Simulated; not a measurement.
`[SiH3]BOCS` + silanol → `[SiH3]OCS` + `OB[SiH3]`  (substitution at a C–O bond)

Computed with an electronic-structure code on PBE0-D4/def2-TZVP structures; ΔE is electronic, products minus reactants. CCSD(T)/CBS adds triple-zeta CCSD(T) − MP2 to the extrapolated MP2 energy (def2 sets, frozen cores). One conformer a species, not always the lowest.

`[SiH3]BOCS`:

Cartesian coordinates in Å:
```
Si -0.463 -1.922 1.404
B -0.127 -0.720 -0.188
O -0.250 0.613 -0.043
C 0.003 1.501 -1.113
S 1.655 2.210 -1.069
H 0.757 -2.730 1.689
H -0.833 -1.176 2.638
H -1.559 -2.883 1.089
H 0.171 -1.156 -1.273
H -0.067 0.981 -2.072
H -0.744 2.292 -1.068
H 1.456 2.990 0.006
```

`O[SiH3]`:

```xyz
6

O     0.233    1.122   -0.574
Si    0.074   -0.378    0.089
H    -0.430    1.779   -0.359
H     0.107   -0.328    1.576
H     1.221   -1.168   -0.413
H    -1.204   -1.027   -0.318
```

`[SiH3]OCS`:

Cartesian coordinates in Å:
```
Si -0.030 0.906 1.386
O -0.336 0.490 -0.181
C -0.074 -0.789 -0.686
S -0.520 -0.937 -2.421
H -0.413 2.328 1.518
H 1.414 0.720 1.702
H -0.822 0.059 2.319
H -0.679 -1.550 -0.179
H 0.982 -1.051 -0.562
H 0.479 -0.176 -2.896
```

`OB[SiH3]`:

Cartesian coordinates in Å:
```
O -0.344 0.378 -1.761
B 0.235 -0.323 -0.762
Si -0.127 0.200 1.162
H -0.116 0.060 -2.639
H 0.958 -1.248 -1.037
H 1.159 0.524 1.844
H -0.724 -0.957 1.890
H -1.041 1.366 1.303
```

```json
{"species": "`[SiH3]BOCS`", "CCSD(T)/CBS(def2) energy (Eh)": "-829.09095"}
{"species": "`O[SiH3]`", "CCSD(T)/CBS(def2) energy (Eh)": "-366.69042"}
{"species": "`[SiH3]OCS`", "CCSD(T)/CBS(def2) energy (Eh)": "-803.70247"}
{"species": "`OB[SiH3]`", "CCSD(T)/CBS(def2) energy (Eh)": "-392.07510"}
```

(1) Work out ΔE.

Largest T1 diagnostic among the species: 0.014.

## Answers

(1) ΔE = (-803.70247) + (-392.07510) − (-829.09095) − (-366.69042) = 0.00380 Eh = +10.0 kJ/mol.

In def2-TZVPP, CCSD(T) changes the Hartree–Fock value by +3.6 kJ/mol (the triples alone add +0.9 kJ/mol) and MP2 changes it by +4.0 kJ/mol.

Wall-clock times of runs on species here (6 to 12 atoms): PBE0-D4/def2-TZVPP single point (4 runs), 1 to 3.8 s each on 2 to 4 threads; PBE0-D4/def2-TZVP relaxation (4 runs), 6 to 55 s each on 2 to 4 threads; CCSD(T)/def2-TZVPP single point (4 runs), 5.5 s to 3.6 min each on 2 to 4 threads; PBE0-D4/def2-TZVP vibrational analysis (3 runs), 22 to 97 s each on 2 threads. They ran on Arm Neoverse V1 or Intel Xeon Platinum 8581C (where recorded). Some hosts were shared with other jobs. The program was a development build.
